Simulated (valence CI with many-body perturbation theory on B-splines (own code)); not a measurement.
**Which ion has this spectrum?**

A relativistic CI+MBPT calculation for an atom or ion with 14 electrons gives these levels (× 10³ cm⁻¹):

```csv
J,Parity,E,g
0,even,0.00,
1,even,10929,1.48
2,even,11026,1.14
2,odd,13099,1.48
1,odd,13354,1.03
2,odd,13432,0.75
1,odd,14023,0.91
1,even,15658,0.46
2,even,15748,1.09
2,odd,15946,1.27
3,odd,15974,1.09
3,even,18120,1.32
2,even,18287,1.03
2,even,22050,1.31
```

The energies are calculated, and their last digits are not significant.

Question: Which is it?
A. Cf84+
B. Am81+
C. Fm86+
D. Bk83+

Answer: D. Bk83+, ground level (3s^2 3p1/2^2) J=0.

Timing: the run behind this took 3.4 min of wall time on one thread of Arm Neoverse V1. The host was shared with other jobs, which can slow a run.
